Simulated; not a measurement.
A set of 12 reactions (ligand exchange), with CCSD(T)/CBS values in kJ/mol:

```csv
reaction,ΔE
`[AlH2][O][AlH2]` + `C=C=C=N` → `C=C=C=[N][AlH2]` + `[OH][AlH2]`,48.4
`CO[SiH2]CN` + `[SH][GeH3]` → `CO[SiH2][S][GeH3]` + CH₃NH₂,-81.9
`F[SiH](F)[NH][GeH3]` + `[SiH3]S` → `[SiH3][S][GeH3]` + `N[SiH](F)F`,-41.1
`[ZnH][O][GeH3]` + `OC(F)F` → `FC(F)[O][ZnH]` + `[OH][GeH3]`,-11.0
`C[SiH2][CH2][GeH3]` + `CSS` → `CS[S][GeH3]` + `C[SiH2]C`,-54.3
`[CH3][AlH][Te][SiH3]` + `NC(O)(F)F` → `OC(F)(F)N[SiH3]` + `[CH3][AlH][TeH]`,18.0
`BBC` + `[BH2][AlH][OH]` → `B[O][AlH][BH2]` + `BC`,-148.3
`C=N[SiH](O)F` + `CN[SiH2]O` → `CN([SiH2]O)[SiH](O)F` + `C=N`,-27.5
`N[Si](N)(O)[SiH3]` + `[OH][In]([SH])[Br]` → `[SiH3][O][In]([SH])[Br]` + `N[SiH](N)O`,-112.0
`N=[C](Cl)[GeH3]` + `OC#C[SiH3]` → `[SiH3]C#C[O][GeH3]` + `N=CCl`,-52.8
`[SiH3]N1[SiH2]P1` + `[OH][Ga]([F])[F]` → `[F][Ga]([F])[O][SiH3]` + `N1[SiH2]P1`,-22.3
`N=[C](Cl)[GeH3]` + `N[SiH2]S` → `N[SiH2][S][GeH3]` + `N=CCl`,-64.1
```

Calculated with an electronic-structure code (gas phase, PBE0-D4/def2-TZVP geometries, no zero-point term in ΔE). CCSD(T)/CBS adds triple-zeta CCSD(T) − MP2 to the extrapolated MP2 energy (def2 sets, frozen cores). This one scheme is used for every species. DFT in def2-TZVPP. B3LYP here is the variant with VWN-RPA as its local correlation; programs differ in this. Elements past krypton have def2 core potentials. For Br, Ga, Ge, In, Te outer-core shells are correlated without core-valence functions, which leaves a few kJ/mol of doubt a bond. Scalar relativity is left out up to krypton. One conformer a species, not always the lowest.

**Question.** Give the mean, mean absolute and largest difference (level minus CCSD(T)/CBS, kJ/mol) for: ωB97M-V, B2PLYP, PBE, r2SCAN, PBE0, B3LYP, HF/def2-TZVPP, MP2/def2-TZVPP, SCS-MP2/def2-TZVPP, CCSD(T)/def2-TZVPP, HF/def2-QZVPP, MP2/def2-QZVPP, SCS-MP2/def2-QZVPP, CCSD/CBS(def2). (Estimate.)

**Answer.** Computed: 
```
             level  mean  mean absolute  largest
           ωB97M-V  -0.8            2.0     -5.5
            B2PLYP  -1.8            4.0      8.4
               PBE   4.0            8.4     32.2
            r2SCAN  -0.4            3.8     10.6
              PBE0   1.8            5.9     20.2
             B3LYP  -0.9            5.7     14.9
     HF/def2-TZVPP  -7.1           11.9    -29.4
    MP2/def2-TZVPP  -2.2            3.4     -7.8
SCS-MP2/def2-TZVPP  -2.7            4.1    -12.6
CCSD(T)/def2-TZVPP  -0.3            2.2     -4.4
     HF/def2-QZVPP  -7.3           12.6    -32.0
    MP2/def2-QZVPP  -2.1            3.9     -8.5
SCS-MP2/def2-QZVPP  -2.6            3.9    -13.0
    CCSD/CBS(def2)  -0.4            1.7     -4.2
```

The largest T1 diagnostic in the set is 0.016, for `C=C=C=[N][AlH2]` (customary mark 0.02).

CCSD(T)/CBS is a level of theory with its own doubt, and the functionals carry their triple-zeta basis error, so these figures describe this set and don't rank the functionals.

Wall times of runs on species here (5 to 15 atoms): PBE0-D4/def2-TZVPP single point (46 runs), 0.4 to 11 s each on 2 to 4 threads, plus one NVIDIA H100 GPU for 4 of the runs; B97M-V/def2-TZVPP single point (35 runs), 1.1 to 20 s each on 2 to 4 threads; MP2/def2-QZVPP single point (37 runs), 3.1 to 70 s each on 2 to 4 threads, plus one NVIDIA H100 GPU for 5 of the runs; CCSD(T)/def2-QZVPP single point (6 runs), 6 to 30 s each on 2 to 4 threads, plus one NVIDIA H100 GPU for 3 of the runs; CCSD(T)/def2-TZVPP single point (44 runs), 2.5 s to 6.1 min each on 2 to 4 threads, plus one NVIDIA H100 GPU for 7 of the runs; PBE0-D4/def2-TZVP vibrational analysis (35 runs), 11 s to 6.4 min each on 2 to 4 threads. They ran on various AMD EPYC, Arm Neoverse and Intel Xeon processors (where recorded). Some hosts and some GPUs were shared, and the program was a development build.
